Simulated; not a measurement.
A set of 12 reactions (group exchange), with CCSD(T)/CBS values in kJ/mol:

```json
{"reaction": "`N#CC[SeH]` + `CC(C)C` → `CC(C)(C)C#N` + `C[SeH]`", "ΔE": "-24.4"}
{"reaction": "`[F][AlH][CH2][SiH2]S` + `N/C=C\\N` → `N/C=[CH]/[AlH][F]` + `NC[SiH2]S`", "ΔE": "56.3"}
{"reaction": "`[SiH3]OCCCl` + `C/C(F)=C(/C)Cl` → `C/C(Cl)=C(\\F)[SiH3]` + `COCCCl`", "ΔE": "159.1"}
{"reaction": "`C=C[CH2][GaH][Cl]` + `C=C` → `C=[CH][GaH][Cl]` + `C=CC`", "ΔE": "-6.7"}
{"reaction": "`N=C[S][SnH3]` + `OCN[SiH3]` → `[SiH3][NH][SnH3]` + `N=CSCO`", "ΔE": "35.0"}
{"reaction": "`FB(F)B(F)F` + `[AlH3]` → `F[B](F)[AlH2]` + `FBF`", "ΔE": "-6.2"}
{"reaction": "`[F][In]([F])[SeH]` + `[CH3][GeH3]` → `[CH3][GeH2][SeH]` + `[F][InH][F]`", "ΔE": "39.7"}
{"reaction": "`BCC(=N)N` + `C=N[SiH2]C` → `B[SiH2]N=C` + `CCC(=N)N`", "ΔE": "71.6"}
{"reaction": "`Cc1ccccc1` + `O=CF` → `O=C(F)c1ccccc1` + CH₄", "ΔE": "-43.5"}
{"reaction": "`[F][In]([F])[SeH]` + `NC[SiH3]` → `NC([SiH3])[SeH]` + `[F][InH][F]`", "ΔE": "143.6"}
{"reaction": "`F[Si](S)(Cl)Cl` + `C=C(O)SC` → `S[SiH](Cl)Cl` + `C=C(O)SCF`", "ΔE": "222.3"}
{"reaction": "`C/C=C/CF` + SiH₄ → `C/C=C\\C[SiH3]` + H–F", "ΔE": "-81.9"}
```

Calculated with an electronic-structure code (gas phase, PBE0-D4/def2-TZVP geometries, no zero-point term in ΔE). CBS: MP2 limit from def2 TZ/QZ plus the TZ coupled-cluster correction, frozen cores. This one scheme is used for every species. Double bonds are as drawn, so ΔE can hold a change between cis and trans. Functionals use def2-TZVPP. B3LYP here is the variant with VWN-RPA as its local correlation; programs differ in this. Elements past krypton have def2 core potentials. For Ga, Ge, In, Se, Sn outer-core shells are correlated without core-valence functions, which leaves a few kJ/mol of doubt a bond. Scalar relativity is left out up to krypton. One conformer a species, not always the lowest. Close contacts that the SMILES don't draw, and that count in the energies: S···Al 2.56 Å in `[F][AlH][CH2][SiH2]S`.

Task: Give the mean, mean absolute and largest difference (level minus CCSD(T)/CBS, kJ/mol) for: PBE-D4, r2SCAN-D4, ωB97M-V, B2PLYP, PBE, r2SCAN, PBE0, B3LYP, MP2/def2-TZVPP, CCSD/def2-TZVPP, CCSD(T)/def2-TZVPP, SCS-MP2/def2-QZVPP, HF/CBS(def2), CCSD/CBS(def2). (An estimate is asked.)

Result: The calculation gave: 
```json
{"level": "PBE-D4", "mean": "-2.3", "mean absolute": "7.3", "largest": "-20.0"}
{"level": "r2SCAN-D4", "mean": "0.3", "mean absolute": "4.7", "largest": "13.5"}
{"level": "ωB97M-V", "mean": "0.1", "mean absolute": "4.1", "largest": "12.6"}
{"level": "B2PLYP", "mean": "0.7", "mean absolute": "4.7", "largest": "16.7"}
{"level": "PBE", "mean": "-1.4", "mean absolute": "7.5", "largest": "-21.4"}
{"level": "r2SCAN", "mean": "0.6", "mean absolute": "4.7", "largest": "15.9"}
{"level": "PBE0", "mean": "0.2", "mean absolute": "5.3", "largest": "13.8"}
{"level": "B3LYP", "mean": "0.9", "mean absolute": "7.8", "largest": "28.1"}
{"level": "MP2/def2-TZVPP", "mean": "0.2", "mean absolute": "3.3", "largest": "-7.7"}
{"level": "CCSD/def2-TZVPP", "mean": "0.0", "mean absolute": "3.1", "largest": "10.4"}
{"level": "CCSD(T)/def2-TZVPP", "mean": "-0.9", "mean absolute": "2.5", "largest": "6.8"}
{"level": "SCS-MP2/def2-QZVPP", "mean": "0.6", "mean absolute": "2.4", "largest": "-5.7"}
{"level": "HF/CBS(def2)", "mean": "3.6", "mean absolute": "11.7", "largest": "38.5"}
{"level": "CCSD/CBS(def2)", "mean": "0.9", "mean absolute": "2.0", "largest": "-4.2"}
```

The largest T1 diagnostic in the set is 0.017, for `[F][InH][F]` (customary mark 0.02).

CCSD(T)/CBS is a level of theory with its own doubt, and the functionals carry their triple-zeta basis error, so these figures describe this set and don't rank the functionals.

Wall times of runs on species here (2 to 15 atoms): PBE-D4/def2-TZVPP single point (46 runs), 0.2 to 13 s each on 2 to 4 threads, plus one NVIDIA H100 GPU for 4 of the runs; r2SCAN-D4/def2-TZVPP single point (46 runs), 0.5 to 11 s each on 2 to 4 threads, plus one NVIDIA H100 GPU for 4 of the runs; wB97M-V/def2-TZVPP single point (46 runs), 0.55 to 24 s each on 2 to 4 threads, plus one NVIDIA H100 GPU for 4 of the runs; CCSD(T)/def2-QZVPP single point (10 runs), 0.75 to 46 s each on 2 to 4 threads, plus one NVIDIA H100 GPU for 4 of the runs; PBE0-D4/def2-TZVP relaxation (46 runs), 0.76 s to 1.9 min each on 2 to 4 threads, plus one NVIDIA H100 GPU for 4 of the runs; PBE0-D4/def2-TZVP vibrational analysis (32 runs), 1.2 s to 5.7 min each on 2 to 4 threads, plus one NVIDIA H100 GPU for 3 of the runs. They ran on various AMD EPYC, Arm Neoverse and Intel Xeon processors (where recorded). Some hosts and some GPUs were shared with other jobs. The program was a development build.
